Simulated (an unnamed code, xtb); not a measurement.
Final energies of C2H10Ge2 (drawn as [CH3][GeH2][GeH2][CH3]), multiplicity 1 in kcal/mol relative to the start "torsions set: C1-Ge2-Ge3-C4 = 180 deg, H5-C1-Ge2-Ge3 = -60 deg, Ge2-Ge3-C4-H12 = -60 deg", each level at its own relaxed geometry (xtb for GFN2-xTB, else the unnamed code in def2-TZVP; the unnamed code runs restricted). A star marks a level that ends at another structure (bonds, symmetry or shape) than B3LYP (VWN5). An optimiser finds the nearest stationary point, so a lower structure may exist.

The structure taken as zero, at B3LYP (VWN5)/def2-TZVP:

```xyz
14

C      1.6039     1.7814    -1.2294
Ge     0.8738     0.7965     0.3203
Ge    -0.8754    -0.7948    -0.3200
C     -1.6020    -1.7833     1.2290
H      2.0412     1.0870    -1.9466
H      2.3759     2.4763    -0.8988
H      0.8139     2.3452    -1.7251
H      2.0233     0.0430     1.0300
H      0.3014     1.8086     1.3405
H     -2.0266    -0.0393    -1.0248
H     -0.3058    -1.8044    -1.3443
H     -0.8110    -2.3486     1.7215
H     -2.3752    -2.4771     0.8986
H     -2.0373    -1.0905     1.9490
```
Charge 0, spin multiplicity 1.

Some of these ends are very flat (a mode under 20 cm⁻¹), so their symmetry is not resolved and earns no star.

```tsv
start	ends at B3LYP (VWN5) as	GFN2-xTB	PBE	B3LYP (VWN5)
flat 2D drawing with 0.05 A of noise	same bonds (C2); against the zero: another conformation, C–Ge–Ge–C torsions 62° against 180°	24.8*	0.1	0.1
torsions set: C1-Ge2-Ge3-C4 = 180 deg, H5-C1-Ge2-Ge3 = -60 deg, Ge2-Ge3-C4-H12 = -60 deg	same bonds (C2h)	0.0	0.0	0.0
```

* flat 2D drawing with 0.05 A of noise, GFN2-xTB: complex of C2H8Ge2 + H2 (closest contact Ge···H 2.9 Å), [CH3]/[GeH]=[GeH]/[CH3].[H][H] (C1).
